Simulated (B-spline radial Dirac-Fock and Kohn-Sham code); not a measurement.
**Scattering functions of Np⁹⁰⁺**

System: neptunium as Np⁹⁰⁺, configuration [He] 2s1.

Method: Dirac-Fock orbitals of the configuration average with a finite nucleus. Computed with a radial atomic solver. f₀ is the Fourier transform of the spherical electron density, S the Waller-Hartree incoherent function, and s = sin θ/λ.

| s (Å⁻¹) | f₀ | S |
| --- | --- | --- |
| 0 | 3.000 | 0.000 |
| 0.05 | 3.000 | 0.000 |
| 0.1 | 3.000 | 0.001 |
| 0.15 | 2.999 | 0.001 |
| 0.2 | 2.999 | 0.002 |
| 0.25 | 2.998 | 0.004 |
| 0.3 | 2.997 | 0.005 |
| 0.35 | 2.996 | 0.007 |
| 0.4 | 2.995 | 0.009 |
| 0.45 | 2.994 | 0.012 |
| 0.5 | 2.993 | 0.014 |
| 0.6 | 2.990 | 0.021 |
| 0.7 | 2.986 | 0.028 |
| 0.8 | 2.982 | 0.037 |
| 0.9 | 2.977 | 0.046 |
| 1 | 2.971 | 0.057 |
| 1.1 | 2.965 | 0.068 |
| 1.2 | 2.959 | 0.081 |
| 1.4 | 2.944 | 0.109 |
| 1.6 | 2.928 | 0.140 |
| 1.8 | 2.909 | 0.175 |
| 2 | 2.889 | 0.212 |
| 2.5 | 2.831 | 0.316 |
| 3 | 2.764 | 0.429 |
| 3.5 | 2.690 | 0.547 |
| 4 | 2.611 | 0.664 |
| 5 | 2.446 | 0.883 |
| 6 | 2.282 | 1.070 |

f₀ starts at the number of electrons, 3. The sum of ⟨r²⟩ over the electrons is 0.003944 bohr².
